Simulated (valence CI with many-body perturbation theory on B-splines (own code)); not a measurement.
Rg70+: input, log and results

Computed by relativistic CI+MBPT: five valence electrons over a frozen Dirac-Fock core [Kr], radial functions for each j: 7 s, 7 p, 8 d, 6 f, 4 g, 1 h, with the one-electron correlation potential Σ1 (screened to all orders), the two-electron term Σ2, the three-electron term Σ3, Breit, model QED; selected single and double excitations, second order for the rest (own B-spline code, finite nucleus).

Command, and the settings that its task file holds:

```sh
python run_cv.py task.json out
```

```
atom Rg  Z=111  mass_number=282  rms_radius_fm=6.0522
core [Kr]
valence 4d5
avg = 1
basis = M
breit = 1
cap = 40000
capref = 1200
cscale = 1
de = 0.0
dress = 0
eps = 2e-08
h = 0.27
hh = 1
l2 = 3
lcore = 6
maxit = 60
n2 = 5
natural = 1
nlev = 45
nno = [4, 4, 5, 4, 3, 1]
nroot = 26
nsp = [3, 3, 3, 2, 1, 0]
pt2 = 1
qed = 1
rpa = 1
s1 = 1
s2 = 1
s3 = 1
screen = 1
tol = 2e-05
```

It took 110 s on 1 thread of Arm Neoverse V2, on a shared host.

Log. The first blocks belong to the next ion, which gives the ionisation energy. Fields: 2J, parity (1 odd), roots, reference size, generating configurations, candidates as configurations/state functions, variational space P, stored matrix elements, Davidson steps; e2 is the range of second-order energies in hartree. The first line gives the box (bohr), its intervals, the orbitals and the steps of their self-consistent field. Window is the range of levels sought, series limit the energy at which the first omitted orbital would enter, core excitation an estimate of the first excitation out of the core, left out the lowest levels not solved, and shifts from estimates the range by which levels moved from their first estimate, all in cm⁻¹.

```
rmax 2.1 intervals 55 orbitals 59 references ['4d5', '4d4 4f', '4d3 4f2', '4d4 5s', '4d2 4f3'] scf 4 t 0.9
2J=0 par=0 roots 2 ref 26 generators 3 cand 4063/7974 P 1369/2552 nnz 1.2e+06 it 4
2J=0 par=0 roots 2 ref 26 generators 8 cand 6612/16647 P 1907/3789 nnz 2.3e+06 it 4
   second order: generators 11 cand 9064/23251 e2 -0.00003 -0.00001
reference levels 1532, estimated 28, window 2022700 1/cm; series limit 25404275, core excitation 2528375
2J=5 par=0 roots 4 ref 183 generators 7 cand 11359/370358 P 653/8000 nnz 1.5e+07 it 5
2J=5 par=0 roots 4 ref 183 generators 13 cand 12537/424269 P 1896/25124 nnz 1.3e+08 it 5
   second order: generators 14 cand 11294/407145 e2 -0.00061 -0.00019
2J=7 par=0 roots 3 ref 192 generators 4 cand 9722/362046 P 500/7995 nnz 1.6e+07 it 4
2J=7 par=0 roots 3 ref 192 generators 9 cand 12636/472910 P 1525/23964 nnz 1.2e+08 it 5
   second order: generators 10 cand 11611/456941 e2 -0.00076 -0.00038
2J=11 par=0 roots 2 ref 150 generators 3 cand 7830/295540 P 632/7992 nnz 1.6e+07 it 4
2J=11 par=0 roots 2 ref 150 generators 8 cand 12227/418430 P 1846/24127 nnz 1.2e+08 it 5
   second order: generators 10 cand 11013/402295 e2 -0.00023 -0.00018
2J=3 par=0 roots 3 ref 141 generators 7 cand 11306/290566 P 710/7995 nnz 1.5e+07 it 4
2J=3 par=0 roots 3 ref 141 generators 9 cand 12450/319578 P 2133/25447 nnz 1.2e+08 it 5
   second order: generators 11 cand 11027/302126 e2 -0.00024 -0.00014
2J=9 par=0 roots 2 ref 181 generators 4 cand 9615/356898 P 504/7987 nnz 1.6e+07 it 4
2J=9 par=0 roots 2 ref 181 generators 8 cand 12534/467366 P 1490/23849 nnz 1.2e+08 it 5
   second order: generators 10 cand 11548/451504 e2 -0.00055 -0.00037
2J=1 par=0 roots 2 ref 77 generators 6 cand 11045/155500 P 1160/7994 nnz 1.4e+07 it 4
2J=1 par=0 roots 2 ref 77 generators 9 cand 11861/168830 P 2449/17432 nnz 5.1e+07 it 5
   second order: generators 10 cand 10572/159392 e2 -0.00010 -0.00010
left out: unestimated 3384219, estimated 2409126, shifts from estimates -396 to 22
operators 2.5
```

The Davidson iterations converged.

The last digits are not significant, and no measured levels were compared; by estimate large intervals hold to a few tenths of a per cent, small ones and those within an open d or f shell to about a per cent. The list stops below the first excitations out of the core. Only levels of the ground parity were solved; by the run's estimate the other parity begins above the list, which can be wrong where configurations are misplaced. The start configuration was taken from a lighter ion of the sequence.

```yaml
Valence_energy: -1013.387 hartree
Ionisation_energy: 5192.6 eV
Reference_configurations_for_the_orbitals: 4d5, 4d4 4f, 4d3 4f2, 4d4 5s, 4d2 4f3
Radial_orbitals: 59
Box_radius: 2.103 bohr
Largest_variational_space: 25447
Lowest_levels: (4d3/2^4 4d5/2) J=5/2 0, (4d3/2^3 4d5/2^2) J=5/2 [a] 1133500, (4d3/2^3 4d5/2^2) J=7/2 [a] 1194400, (4d3/2^3 4d5/2^2) J=11/2 1205600, (4d3/2^3 4d5/2^2) J=3/2 [a] 1205900, (4d3/2^3 4d5/2^2) J=9/2 1236200, (4d3/2^3 4d5/2^2) J=5/2 [b] 1259400, (4d3/2^3 4d5/2^2) J=7/2 [b] 1280200, (4d3/2^3 4d5/2^2) J=1/2 1289700, (4d3/2^3 4d5/2^2) J=3/2 [b] 1390200 cm⁻¹
```

Levels are named by their leading jj configuration (3d3/2^4 stands for four electrons in 3d with j = 3/2), which in mixed levels can hold well under half, so a name can repeat and another be missing. Letters in brackets count levels of one name in rising energy.
